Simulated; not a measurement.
Values are calculated unless marked as measured or tabulated.
Effect of the nuclear size on neutral francium, [Rn] 7s1. Code: a radial shooting solver on a logarithmic mesh with Libxc functionals. Model: Dirac Kohn-Sham, exchange-only LDA, spin-unpolarised, spherical densities, finite nucleus; Fermi nuclear charge, rms radius 5.6951 fm. The rms radius is varied about that value; shifts are against it.

[
 {"rms radius (fm)": "4.9206", "total energy shift (eV)": "-56.3", "density at nucleus (e/bohr^3)": "4.376e+06", "1s1/2 shift (meV)": "-22100", "2s1/2 shift (meV)": "-3530", "5p1/2 shift (meV)": "0.192", "6s1/2 shift (meV)": "-7.49", "6p1/2 shift (meV)": "0.781", "7s1/2 shift (meV)": "-0.317", "7p1/2 (empty) shift (meV)": "0.208"},
 {"rms radius (fm)": "5.5242", "total energy shift (eV)": "-12.8", "density at nucleus (e/bohr^3)": "4.131e+06", "1s1/2 shift (meV)": "-5020", "2s1/2 shift (meV)": "-802", "5p1/2 shift (meV)": "0.042", "6s1/2 shift (meV)": "-1.70", "6p1/2 shift (meV)": "0.177", "7s1/2 shift (meV)": "-0.072", "7p1/2 (empty) shift (meV)": "0.047"},
 {"rms radius (fm)": "5.6951", "total energy shift (eV)": "0", "density at nucleus (e/bohr^3)": "4.069e+06", "1s1/2 shift (meV)": "0.000", "2s1/2 shift (meV)": "0.000", "5p1/2 shift (meV)": "0.000", "6s1/2 shift (meV)": "0.000", "6p1/2 shift (meV)": "0.000", "7s1/2 shift (meV)": "0.000", "7p1/2 (empty) shift (meV)": "0.000"},
 {"rms radius (fm)": "6.2532", "total energy shift (eV)": "43.1", "density at nucleus (e/bohr^3)": "3.884e+06", "1s1/2 shift (meV)": "16900", "2s1/2 shift (meV)": "2700", "5p1/2 shift (meV)": "-0.135", "6s1/2 shift (meV)": "5.73", "6p1/2 shift (meV)": "-0.596", "7s1/2 shift (meV)": "0.242", "7p1/2 (empty) shift (meV)": "-0.159"},
 {"rms radius (fm)": "6.4013", "total energy shift (eV)": "54.8", "density at nucleus (e/bohr^3)": "3.839e+06", "1s1/2 shift (meV)": "21600", "2s1/2 shift (meV)": "3440", "5p1/2 shift (meV)": "-0.170", "6s1/2 shift (meV)": "7.29", "6p1/2 shift (meV)": "-0.759", "7s1/2 shift (meV)": "0.308", "7p1/2 (empty) shift (meV)": "-0.203"}
]

Slopes of the eigenvalues against <r^2> in GHz/fm^2, as finite differences over the two radii next to the reference (eigenvalue slopes, not the field-shift constants of lines): 1s1/2 618000, 2s1/2 98700, 5p1/2 -4.99, 6s1/2 209, 6p1/2 -21.8, 7s1/2 8.85, 7p1/2 (empty) -5.81.

Cost: 5 timed runs behind this needed 0.18 s of wall time each, on one thread (processor not recorded).
